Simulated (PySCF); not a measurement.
The multiplicity was assumed; other spin states weren't computed. The geometry has D3d symmetry (within 0.05 Å) and had no frequency check at the DFT level, so a distortion to lower symmetry isn't ruled out.

B3LYP has the VWN-RPA correlation part, as in Gaussian. Delta-SCF ions had no search for a lower state. Excitations are Tamm–Dancoff values on a coarser integration grid. The basis has no diffuse functions, so Rydberg states are missing or too high.

# Zn6O6 cluster started as a hexagonal prism (charge 0, multiplicity 1)

The numbers are results of PySCF with B3LYP-D3(BJ)/def2-SVP // PBE0-D3(BJ)/def2-SVP, not measurements.

The HOMO is -6.54 eV. The dipole moment comes out as 0.00 D and the LUMO comes out as -2.77 eV. The HOMO–LUMO gap comes out as 3.77 eV. The S1 excitation (TDA) is 2.88 eV and the S1 oscillator strength is 0.000. The T1 excitation (TDA) comes out as 2.72 eV and the S1–T1 gap (TDA) comes out as 0.16 eV. The vertical ionisation energy (Delta-SCF) comes out as 8.37 eV and the total energy is -11126.3918 Ha. The cost is about 50 core-minutes (a rough figure).

Bond lengths (Å): Zn1–O2 1.894, Zn1–O6 1.894, Zn1–O7 2.053, Zn1–Zn8 2.626, Zn1–Zn12 2.626, O2–Zn3 1.894, O2–Zn8 2.053, Zn3–O4 1.894, Zn3–Zn8 2.626, Zn3–O9 2.053, Zn3–Zn10 2.626, O4–Zn5 1.894, O4–Zn10 2.053, Zn5–O6 1.894, Zn5–Zn10 2.626, Zn5–O11 2.053, Zn5–Zn12 2.626, O6–Zn12 2.053, O7–Zn8 1.894, O7–Zn12 1.894, Zn8–O9 1.894, O9–Zn10 1.894, Zn10–O11 1.894, O11–Zn12 1.894. Bond angles (°): O2–Zn1–O6 133.2, O2–Zn1–O7 95.2, O2–Zn1–Zn8 50.9, O2–Zn1–Zn12 115.5, O6–Zn1–O7 95.2, O6–Zn1–Zn8 115.5, O6–Zn1–Zn12 50.9, O7–Zn1–Zn8 45.8, O7–Zn1–Zn12 45.8, Zn8–Zn1–Zn12 70.6, Zn1–O2–Zn3 106.4, Zn1–O2–Zn8 83.3, Zn3–O2–Zn8 83.3, O2–Zn3–O4 133.2, O2–Zn3–Zn8 50.9, O2–Zn3–O9 95.2, O2–Zn3–Zn10 115.5, O4–Zn3–Zn8 115.5, O4–Zn3–O9 95.2, O4–Zn3–Zn10 50.9, Zn8–Zn3–O9 45.8, Zn8–Zn3–Zn10 70.6, O9–Zn3–Zn10 45.8, Zn3–O4–Zn5 106.4, Zn3–O4–Zn10 83.3, Zn5–O4–Zn10 83.3, O4–Zn5–O6 133.2, O4–Zn5–Zn10 50.9, O4–Zn5–O11 95.2, O4–Zn5–Zn12 115.5, O6–Zn5–Zn10 115.5, O6–Zn5–O11 95.2, O6–Zn5–Zn12 50.9, Zn10–Zn5–O11 45.8, Zn10–Zn5–Zn12 70.6, O11–Zn5–Zn12 45.8, Zn1–O6–Zn5 106.4, Zn1–O6–Zn12 83.3, Zn5–O6–Zn12 83.3, Zn1–O7–Zn8 83.3, Zn1–O7–Zn12 83.3, Zn8–O7–Zn12 106.4, Zn1–Zn8–O2 45.8, Zn1–Zn8–Zn3 70.6, Zn1–Zn8–O7 50.9, Zn1–Zn8–O9 115.5, O2–Zn8–Zn3 45.8, O2–Zn8–O7 95.2, O2–Zn8–O9 95.2, Zn3–Zn8–O7 115.5, Zn3–Zn8–O9 50.9, O7–Zn8–O9 133.2, Zn3–O9–Zn8 83.3, Zn3–O9–Zn10 83.3, Zn8–O9–Zn10 106.4, Zn3–Zn10–O4 45.8, Zn3–Zn10–Zn5 70.6, Zn3–Zn10–O9 50.9, Zn3–Zn10–O11 115.5, O4–Zn10–Zn5 45.8, O4–Zn10–O9 95.2, O4–Zn10–O11 95.2, Zn5–Zn10–O9 115.5, Zn5–Zn10–O11 50.9, O9–Zn10–O11 133.2, Zn5–O11–Zn10 83.3, Zn5–O11–Zn12 83.3, Zn10–O11–Zn12 106.4, Zn1–Zn12–Zn5 70.6, Zn1–Zn12–O6 45.8, Zn1–Zn12–O7 50.9, Zn1–Zn12–O11 115.5, Zn5–Zn12–O6 45.8, Zn5–Zn12–O7 115.5, Zn5–Zn12–O11 50.9, O6–Zn12–O7 95.2, O6–Zn12–O11 95.2, O7–Zn12–O11 133.2.
Charge 0, spin multiplicity 1.
